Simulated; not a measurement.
Reactions of C2H5NOSi, SMILES `O[SiH2]C1=NC1`.

Isolated molecules relaxed with PBE0-D4/def2-TZVP; ΔE leaves out vibrations. CCSD(T)/CBS is the MP2 limit (def2-TZVPP, def2-QZVPP) plus CCSD(T) − MP2 in def2-TZVPP, frozen cores. This one scheme is used for every species. For Ge outer-core shells are correlated without core-valence functions, which leaves a few kJ/mol of doubt a bond. Scalar relativity is left out up to krypton. Each species was taken in one conformer, which may not be the lowest.

```tsv
reaction	CCSD(T)/CBS(def2) (eV)
`O[SiH2]C1=NC1` + `C=C[SiH2]N` → `C=C[SiH2]N[SiH2]O` + `C1=NC1`	-0.57
`O[SiH2]C1=NC1` + `OCF` → `O[SiH2]OCF` + `C1=NC1`	-0.85
`O[SiH2]C1=NC1` + `C#[C][GeH2][OH]` → `O[SiH2]C#[C][GeH2][OH]` + `C1=NC1`	-0.24
`O[SiH2]C1=NC1` + `CN[SiH2]O` → `CN([SiH2]O)[SiH2]O` + `C1=NC1`	?
`O[SiH2]C1=NC1` + `[OH][GeH2][OH]` → `O[SiH2][O][GeH2][OH]` + `C1=NC1`	?
`O[SiH2]C1=NC1` + H₂S → `SC1=NC1` + silanol	0.49
`O[SiH2]C1=NC1` + `C[SiH](O)F` → `C[SiH](F)O[SiH2]O` + `C1=NC1`	-1.13
```

**Question.** Fill in the missing values. (Estimate.)

**Answer.** Computed: `O[SiH2]C1=NC1` + `CN[SiH2]O` → `CN([SiH2]O)[SiH2]O` + `C1=NC1`: -0.50 eV; `O[SiH2]C1=NC1` + `[OH][GeH2][OH]` → `O[SiH2][O][GeH2][OH]` + `C1=NC1`: -1.11 eV.

Largest T1 diagnostic: 0.013, for `SC1=NC1`.

Wall times of runs on species here (3 to 15 atoms): PBE0-D4/def2-TZVPP single point (17 runs), 0.25 to 8 s each on 2 to 4 threads, plus one NVIDIA H100 GPU for 4 of the runs; PBE0-D4/def2-TZVP vibrational analysis (10 runs), 2.9 s to 5.3 min each on 2 threads. They ran on various AMD EPYC and Arm Neoverse processors (where recorded). Some hosts and some GPUs were shared, and the program was a development build.
